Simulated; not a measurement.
All-electron atom: Md+ in [Rn] 5f11 6d2 7s1 (not the ground configuration). All-electron calculation, Dirac Kohn-Sham, BLYP, spin-unpolarised, spherical densities, point nucleus; open shells are shared between the two j in proportion to 2j + 1. Program: a radial shooting solver on a logarithmic mesh with Libxc functionals.

Unscreened Slater integrals over Kohn-Sham orbitals (cm^-1). Large and small components are both included.

\begin{tabular}{lr}
integral & value \\ \hline
F0(6d5/2,6d5/2) & 75280 \\
F2(6d5/2,6d5/2) & 38735 \\
F4(6d5/2,6d5/2) & 25311 \\
F0(6d5/2,6d3/2) & 77801 \\
F2(6d5/2,6d3/2) & 39967 \\
G2(6d5/2,6d3/2) & 39836 \\
G4(6d5/2,6d3/2) & 26069 \\
F0(6d5/2,7s1/2) & 66694 \\
G2(6d5/2,7s1/2) & 27888 \\
F0(6d5/2,5f7/2) & 96283 \\
F2(6d5/2,5f7/2) & 26804 \\
F4(6d5/2,5f7/2) & 13275 \\
G1(6d5/2,5f7/2) & 12753 \\
G3(6d5/2,5f7/2) & 9825.0 \\
G5(6d5/2,5f7/2) & 7467.6 \\
F0(6d3/2,6d3/2) & 80620 \\
F2(6d3/2,6d3/2) & 41605 \\
F0(6d3/2,7s1/2) & 68213 \\
G2(6d3/2,7s1/2) & 26114 \\
F0(6d3/2,5f7/2) & 102250 \\
F2(6d3/2,5f7/2) & 30524 \\
G3(6d3/2,5f7/2) & 12000 \\
G5(6d3/2,5f7/2) & 9066.9 \\
F0(7s1/2,7s1/2) & 61698 \\
F0(7s1/2,5f7/2) & 78304 \\
G3(7s1/2,5f7/2) & 3998.0 \\
F0(5f7/2,5f7/2) & 193760 \\
F2(5f7/2,5f7/2) & 96172 \\
F4(5f7/2,5f7/2) & 62906 \\
F6(5f7/2,5f7/2) & 46248 \\
\end{tabular}

Cost: the run behind this took 0.23 s of wall time on one thread (processor not recorded).
